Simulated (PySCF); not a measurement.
An element was calculated at UHF (PySCF 2.14, spin-free X2C, a quadruple-zeta basis, no spin-orbit coupling), in the ground configurations that NIST lists.

| Property | Result |
| --- | --- |
| electron affinity | 0.922 eV |
| first ionisation energy | 7.278 eV |
| second ionisation energy | 17.486 eV |
| third ionisation energy | 25.628 eV |
| polarisability of the atom | 44.5 bohr³ |

**Question.** Which element is it?

**Answer.** Polonium (Po, Z = 84), in aug-cc-pVQZ-DK3. NIST lists 8.418, 19.3 ± 1.7, 27.3 ± 0.7 eV for these ionisation energies.
